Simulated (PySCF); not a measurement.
One molecule, many functionals

Compound: C3H9BO.
Atom-mapped SMILES: `[CH3:1][B:2]([CH3:3])[CH2:4][OH:5]` (hydrogens: H6, H7, H8 on C1; H9, H10, H11 on C3; H12, H13 on C4; H14 on O5)

Linear-response calculations in the def2-SVPD basis (PySCF; singlets by full response, triplets Tamm–Dancoff, core orbitals frozen in the response; HF means time-dependent Hartree–Fock). 'Strongest' is the level of largest summed f among the singlets computed (10 roots, of which the last may lack a degenerate partner); it can jump between rows when another state enters that window. S1 is the lowest singlet of each run and needn't be the same state throughout; f(S1) is that of one state. Geometry: PBE0-D3(BJ)/def2-SVP, one conformer, isolated molecule.

| functional | kind | S1 (eV) | f(S1) | strongest (eV) | T1 (eV) | HOMO (eV) | gap (eV) | ionisation energy, ΔSCF (eV) |
| --- | --- | --- | --- | --- | --- | --- | --- | --- |
| LDA | LDA | 5.17 | 0.031 | 5.17 | 4.90 | -6.41 | 4.98 | 10.00 |
| PBE | GGA | 5.23 | 0.027 | 5.23 | 4.97 | -6.29 | 5.07 | 9.90 |
| B3LYP | global hybrid, 20% exact exchange | 6.17 | 0.001 | 8.31 | 5.71 | -7.70 | 7.27 | 10.22 |
| PBE0 | global hybrid, 25% exact exchange | 6.23 | 0.001 | 6.52 | 5.67 | -7.93 | 7.75 | 10.30 |
| CAM-B3LYP | range-separated hybrid | 6.39 | 0.000 | 7.08 | 5.88 | -9.43 | 10.24 | 10.49 |
| wB97X-D | range-separated hybrid | 6.44 | 0.000 | 7.09 | 5.97 | -9.89 | 11.60 | 10.40 |
| LC-wPBE | range-separated hybrid | 6.52 | 0.000 | 7.63 | 5.90 | -10.75 | 12.50 | 10.65 |
| HF | Hartree–Fock | 7.43 | 0.000 | 10.03 | 6.69 | -11.71 | 13.61 | not settled |

Task: What does BHandHLYP (global hybrid, 50% exact exchange) give?

Result: S1 (eV) 6.70, f(S1) 0.000, strongest (eV) 7.82, T1 (eV) 6.16, HOMO (eV) -9.54, gap (eV) 10.21, ionisation energy, ΔSCF (eV) 10.49. S1 runs from 5.17 eV (LDA) to 7.43 eV (HF), a spread of 2.27 eV, while the orbital gap spreads over 8.6 eV. Along PBE (0%), B3LYP (20%), PBE0 (25%), BHandHLYP (50%), HF (100%) S1 rises with the share of exact exchange. −ε(HOMO) comes closest to its own ΔSCF ionisation energy with LC-wPBE (+0.10 eV) and misses most with PBE (-3.61 eV). 'Not settled' means that the ion's SCF failed to converge or may have ended in another state than the lowest.


Run times: 9 timed runs behind this (inputs of 14 atoms) needed 16 s to 2.9 min of wall time each (median 99 s), on one thread of Arm Neoverse V1. Of these: TDDFT HF/def2-SVPD, 16 s; TDDFT wB97X-D/def2-SVPD, 91 s; TDDFT PBE0/def2-SVPD, 96 s; TDDFT B3LYP/def2-SVPD, 1.7 min; TDDFT CAM-B3LYP/def2-SVPD, 1.8 min; TDDFT LC-wPBE/def2-SVPD, 2.9 min. Each time covers all that its run computed. The hosts were shared with other jobs, which can slow a run.
